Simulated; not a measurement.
A set of 12 reactions (ligand exchange), with CCSD(T)/CBS values in kJ/mol:

```csv
reaction,ΔE
`B[CH](O)[GeH3]` + `N[SiH2][SiH3]` → `[SiH3][SiH2][NH][GeH3]` + `BCO`,-14.5
`BCBr` + `[NH2][GeH3]` → `B[NH][GeH3]` + `CBr`,-127.5
`O[BH][SnH2][F]` + CH₃SH → `CSBO` + `[F][SnH3]`,-63.6
`CC(Cl)[SiH2]N` + `C[SiH2]O` → `C[SiH2]O[SiH2]N` + `CCCl`,-133.8
`B[S][Al]([F])[F]` + H₂Se → `[F][Al]([F])[SeH]` + `BS`,-9.9
`CCB(F)CC` + HBr → `CCB(F)Br` + `CC`,-84.3
`BB(Cl)OC` + `FC([SiH3])S` → `BSC(F)[SiH3]` + `COBCl`,-117.6
`B[CH]([GaH2])[SiH2]F` + `C=N` → `C=[N][GaH2]` + `BC[SiH2]F`,7.3
`F[SiH2][AlH][GeH3]` + `C=C(S)S` → `C=C(S)S[SiH2]F` + `[AlH2][GeH3]`,-70.3
`OBOCF` + `C=CS` → `C=CSBO` + `OCF`,60.4
`N[SiH2][InH2]` + `B[SiH](F)S` → `B[SiH](F)[S][InH2]` + `N[SiH3]`,-127.5
`B/C=C/B` + `CCN[SiH2]Cl` → `BN(CC)[SiH2]Cl` + `BC=C`,-126.6
```

Calculated with an electronic-structure code (gas phase, PBE0-D4/def2-TZVP geometries, no zero-point term in ΔE). CCSD(T)/CBS adds triple-zeta CCSD(T) − MP2 to the extrapolated MP2 energy (def2 sets, frozen cores). This one scheme is used for every species. DFT in def2-TZVPP. B3LYP here is the variant with VWN-RPA as its local correlation; programs differ in this. def2 core potentials past Kr. For Br, Ga, Ge, In, Se, Sn outer-core shells are correlated without core-valence functions, which leaves a few kJ/mol of doubt a bond. Scalar relativity is left out up to krypton. Each species was taken in one conformer, which may not be the lowest. Close contacts that the SMILES don't draw, and that count in the energies: O···B 1.68 Å in `BCO`; Br···B 2.32 Å in `BCBr`; H···Al 1.92 Å in `B[S][Al]([F])[F]`; S···B 2.08 Å in `B[SiH](F)S`.

Question: Give the mean, mean absolute and largest difference (level minus CCSD(T)/CBS, kJ/mol) for: r2SCAN-D4, PBE0-D4, B3LYP-D4, ωB97X-V, ωB97M-V, r2SCAN, PBE0, SCS-MP2/def2-TZVPP, CCSD/def2-TZVPP, CCSD(T)/def2-TZVPP, MP2/def2-QZVPP, SCS-MP2/def2-QZVPP, HF/CBS(def2), MP2/CBS(def2). (An estimate is asked.)

Answer: The calculation gave: 
```csv
level,mean,mean absolute,largest
r2SCAN-D4,1.1,4.6,13.2
PBE0-D4,3.2,5.6,21.0
B3LYP-D4,0.4,6.3,25.2
ωB97X-V,0.4,4.7,17.5
ωB97M-V,0.7,3.7,16.9
r2SCAN,1.2,5.1,14.1
PBE0,3.6,6.6,24.5
SCS-MP2/def2-TZVPP,-3.8,4.8,-11.3
CCSD/def2-TZVPP,-0.2,4.5,11.7
CCSD(T)/def2-TZVPP,-0.4,2.5,7.3
MP2/def2-QZVPP,-3.8,3.9,-10.9
SCS-MP2/def2-QZVPP,-3.7,4.2,-9.0
HF/CBS(def2),-5.3,15.8,-30.3
MP2/CBS(def2),-3.6,4.1,-11.8
```

The largest T1 diagnostic in the set is 0.017, for `C=[N][GaH2]` (customary mark 0.02).

CCSD(T)/CBS is a level of theory with its own doubt, and the functionals carry their triple-zeta basis error, so these figures describe this set and don't rank the functionals.

Wall times of runs on species here (2 to 16 atoms): PBE0-D4/def2-TZVPP single point (48 runs), 0.35 to 7.5 s each on 2 to 4 threads, plus one NVIDIA H100 GPU for one of the runs; wB97X-V/def2-TZVPP single point (48 runs), 0.9 to 15 s each on 2 to 4 threads, plus one NVIDIA H100 GPU for one of the runs; MP2/def2-QZVPP single point (38 runs), 3.6 to 45 s each on 2 to 4 threads, plus one NVIDIA H100 GPU for one of the runs; PBE0-D4/def2-TZVP vibrational analysis (39 runs), 3.5 s to 3.6 min each on 2 to 4 threads. They ran on various AMD EPYC, Arm Neoverse and Intel Xeon processors (where recorded). Some hosts and some GPUs were shared with other jobs. The program was a development build.
